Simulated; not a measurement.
Reactions of `O=CCC1CO1`.

Calculated with an electronic-structure code (gas phase, PBE0-D4/def2-TZVP geometries, no zero-point term in ΔE). CBS: MP2 limit from def2 TZ/QZ plus the TZ coupled-cluster correction, frozen cores. This one scheme is used for every species, atoms too. DFT in def2-TZVPP. No spin–orbit coupling; open shells (•) take unrestricted orbitals. Spin–orbit coupling would lower the free atoms: a little for C, O. Bonds to Se are less sure, by a few kJ/mol each and by 10 to 20 or more in all where they break to atoms, as the def2 sets lack core-valence functions. Scalar relativity is left out up to krypton. One conformer a species, not always the lowest.

| reaction | CCSD(T)/CBS(def2) (kJ/mol) |
| --- | --- |
| `O=CCC1CO1` + H₂S → `O=CCS` + `C1CO1` | 31 |
| `O=CCC1CO1` + H₂Se → `[SeH]C1CO1` + `CC=O` | 19 |
| `O=CCC1CO1` → `O=CC1(O)CC1` | ? |
| `O=CCC1CO1` + NH₃ → `NC1CO1` + `CC=O` | 12 |
| `O=CCC1CO1` → `C=CC(=O)OC` | -115 |
| `O=CCC1CO1` → `C=C(O)CC=O` | -73 |
| `O=CCC1CO1` → `CC(=O)/C=C\O` | ? |
| `O=CCC1CO1` → `O=CC1CO1` + `[CH2]` (triplet) | ? |
| `O=CCC1CO1` → `C#COC(C)O` | 75 |
| `O=CCC1CO1` → 4 C• + 6 H• + 2 O• | 5045 |

**Question.** Fill in the missing values. (Estimate.)

**Answer.** The calculation gave: `O=CCC1CO1` → `O=CC1(O)CC1`: -43.2 kJ/mol; `O=CCC1CO1` → `CC(=O)/C=C\O`: -140.2 kJ/mol; `O=CCC1CO1` → `O=CC1CO1` + `[CH2]` (triplet): +440.4 kJ/mol.

Largest T1 diagnostic: 0.017, for `CC(=O)/C=C\O`.

Wall times of runs on species here (3 to 12 atoms): PBE0-D4/def2-TZVPP single point (16 runs), 0.25 to 5.5 s each; PBE0-D4/def2-TZVP vibrational analysis (14 runs), 1.9 s to 6.3 min each. They ran on 2 to 4 threads of various AMD EPYC, Arm Neoverse and Intel Xeon processors (where recorded). Some hosts were shared, so the times are rough. The program was a development build.
